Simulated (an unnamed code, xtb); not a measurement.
One start, two levels: GeF2(OH)2, start shape: square planar, trans F/O, F/O.

```xyz
7

Ge    -0.3370     0.3053    -0.1390
F     -0.4301     1.6031    -1.3302
F     -2.0122     0.6092     0.3231
O     -0.2392    -1.0585     1.1128
H     -0.4892    -1.9360     0.7835
O      1.4234    -0.0141    -0.6245
H      2.0843     0.4911    -0.1257
```
Charge 0, spin multiplicity 1.

With GFN2-xTB (xtb) the first stationary point (minimum) lies 44.2 kcal/mol below the start; the intended bonds are there, in a shape that is tetrahedral; point group C2v.

Question: What does PBE0/def2-TZVP, restricted in the unnamed code give from the same start?

Answer: The same connectivity: the first stationary point (minimum) lies 64.3 kcal/mol below the start; the intended bonds are there, in a shape that is tetrahedral; point group C2.
Bond lengths (Å): Ge1–F2 1.716, Ge1–F3 1.716, Ge1–O4 1.732, Ge1–O6 1.732, O4–H5 0.961, O6–H7 0.961; angles (°): F2–Ge1–F3 104.3, F2–Ge1–O4 112.5, F2–Ge1–O6 109.3, F3–Ge1–O4 109.3, F3–Ge1–O6 112.5, O4–Ge1–O6 108.9, Ge1–O4–H5 112.8, Ge1–O6–H7 112.8.  Bonds are judged by distance (1.2 times the sum of covalent radii, 1.32 for bridging hydrogen, 1.5 where pieces are held stiffly; atoms across a flat four-ring of two O, N, S or halogen bridges, and doubly bridged s-block atoms, are not joined).
